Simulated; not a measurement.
Excited configurations of the seaborgium ion Sg3+: one electron is placed in a higher orbital outside [Rn] 5f14 6d2. The ground configuration is [Rn] 5f14 6d3. Method: Dirac Kohn-Sham, PBEsol, spin-unpolarised, spherical densities, point nucleus; open shells fill j = l - 1/2 first; computed with a radial shooting solver on a logarithmic mesh with Libxc functionals. Excitation = E - E(ground); binding = E(ion) - E, where the ion is the core of charge +4; n* = 4/sqrt(2 binding) in atomic units, and the quantum defect is n - n*.

| outer orbital | excitation (eV) | binding (eV) | quantum defect | eigenvalue (eV) |
|---|---|---|---|---|
| 6f5/2 | 20.921 | 14.457 | 2.120 | -11.989 |
| 7s1/2 | 0.475 | 34.903 | 4.503 | -30.692 |
| 7p1/2 | 7.557 | 27.822 | 4.203 | -24.208 |
| 7d3/2 | 19.163 | 16.215 | 3.336 | -14.144 |
| 7f5/2 | 25.901 | 9.478 | 2.207 | -8.216 |

The Delta-SCF ionisation energy is 35.379 eV (NIST Atomic Spectra Database: 35.5 eV, semi-empirical). Self-interaction in the functional shifts the binding energies and quantum defects, so they are the method's values and not measured ones. Spin polarisation and multiplet splitting are left out, so open shells lie too high by an amount that depends on their filling.

Beside tabulated values, note that spin-unpolarised runs miss the spin-polarisation part of the exchange energy of open shells.

Timing: 7 timed runs behind this took 0.18 to 0.2 s of wall time each (median 0.18 s), on one thread (processor not recorded).
